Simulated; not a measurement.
Values are calculated unless marked as measured or tabulated.
Kinetic energies: the exact non-interacting value of the Kohn-Sham orbitals and orbital-free approximations, as 100 (|E| - |E exact|)/|E exact|, negative where the magnitude is too small. Species: Bi3+ [Hg]; No+ [Rn] 5f14 7s1; Ra [Rn] 7s2; At2+ [Hg] 6p3. Level of theory: non-relativistic Kohn-Sham, PBE, spin-polarised, spherical densities, point nucleus (a radial shooting solver on a logarithmic mesh with Libxc functionals). Every spin shell is full or empty, so the densities are truly spherical. Functionals are evaluated on that one density, not self-consistently.

functional          Bi3+      No+       Ra     At2+
exact (hartree)  20093.0  32788.4  23093.3  21265.0
Thomas-Fermi       -4.55    -4.26    -4.46    -4.51
von Weizsacker    -65.03   -67.39   -65.72   -65.31
TF + vW           +30.42   +28.35   +29.82   +30.17
TF + vW/9          -0.67    -0.63    -0.65    -0.66
TF + vW/5          +2.44    +2.27    +2.40    +2.42
LC94               +0.03    +0.04    +0.04    +0.04
revAPBEK           +0.19    +0.18    +0.19    +0.19
Perdew 92          -0.66    -0.63    -0.64    -0.65
LKT               +15.70   +14.53   +15.36   +15.56
PG1               +12.24   +11.30   +11.96   +12.13
DePristo-Kress     -0.19    -0.19    -0.19    -0.19
Ernzerhof          -0.46    -0.45    -0.45    -0.46

Time and hardware: 4 timed runs behind this needed 0.29 to 0.36 s of wall time each, on one thread (processor not recorded).
